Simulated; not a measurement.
Consider the ligand exchange at the Si–N bond: `[SiH3][NH][AlH][Cl]` + `O=C(O)[SeH]` → `O=C([SeH])O[SiH3]` + `[NH2][AlH][Cl]`.

Calculated with an electronic-structure code (gas phase, PBE0-D4/def2-TZVP geometries, no zero-point term in ΔE). CBS: MP2 limit from def2 TZ/QZ plus the TZ coupled-cluster correction, frozen cores. Functionals use def2-TZVPP. B3LYP here is the variant with VWN-RPA as its local correlation; programs differ in this. For Se outer-core shells are correlated without core-valence functions, which leaves a few kJ/mol of doubt a bond. Scalar relativity is left out up to krypton. One conformer a species, not always the lowest.

(1) Is it downhill or uphill in electronic energy at CCSD(T)/CBS, and by how much? (Best estimate.)

(2) What do these levels give: PBE0-D4, ωB97X-V, ωB97M-V, B2PLYP, PBE0, B3LYP, HF/def2-TZVPP, CCSD/def2-TZVPP, CCSD(T)/def2-TZVPP, MP2/def2-QZVPP, HF/CBS(def2), CCSD/CBS(def2)? (Estimate.)

Largest T1 diagnostic among the species: 0.014.

Answers

(1) The calculation gave: Downhill: ΔE = -7.1 kcal/mol.

(2) The calculation gave: PBE0-D4 -5.7, ωB97X-V -6.9, ωB97M-V -6.7, B2PLYP -7.4, PBE0 -5.8, B3LYP -7.3, HF/def2-TZVPP -8.2, CCSD/def2-TZVPP -7.1, CCSD(T)/def2-TZVPP -6.9, MP2/def2-QZVPP -7.1, HF/CBS(def2) -8.4, CCSD/CBS(def2) -7.2 kcal/mol.

In def2-TZVPP, CCSD(T) changes the Hartree–Fock value by +1.2 kcal/mol (the triples alone add +0.1 kcal/mol) and MP2 changes it by +1.2 kcal/mol.

Wall times of runs on species here (6 to 9 atoms): PBE0-D4/def2-TZVPP single point (4 runs), 1.1 to 5.5 s each on 2 to 4 threads; PBE0-D4/def2-TZVP vibrational analysis (3 runs), 23 s to 3.2 min each on 2 threads. They ran on various Arm Neoverse and Intel Xeon processors (where recorded). Some hosts were shared with other jobs. The program was a development build.
